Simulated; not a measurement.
Trial structure: TiC, multiplicity 5; pre-relaxed with PBE0/def2-TZVP. The geometry shown is the pre-relaxed one.

```xyz
2

Ti    -0.0096    -0.0004    -0.9025
C      0.0096     0.0004     0.9025
```
Charge 0, spin multiplicity 5.

Level of theory: frozen-core CCSD(T)/def2-TZVP, unrestricted as run.

Convergence was not reached. Cause: geometry relaxation stalled after 73 steps at max|allowed force component| = 5.67e0 eV/Å: a line search along the steepest descent rejected every trial down to a displacement of 9.8e-6 Å, where the energy changed by +9.54e-1 eV against the -1.11e-4 eV the forces predict. The energy disagrees with the forces at that scale, which further steps cannot mend.

It made 73 energy evaluations.
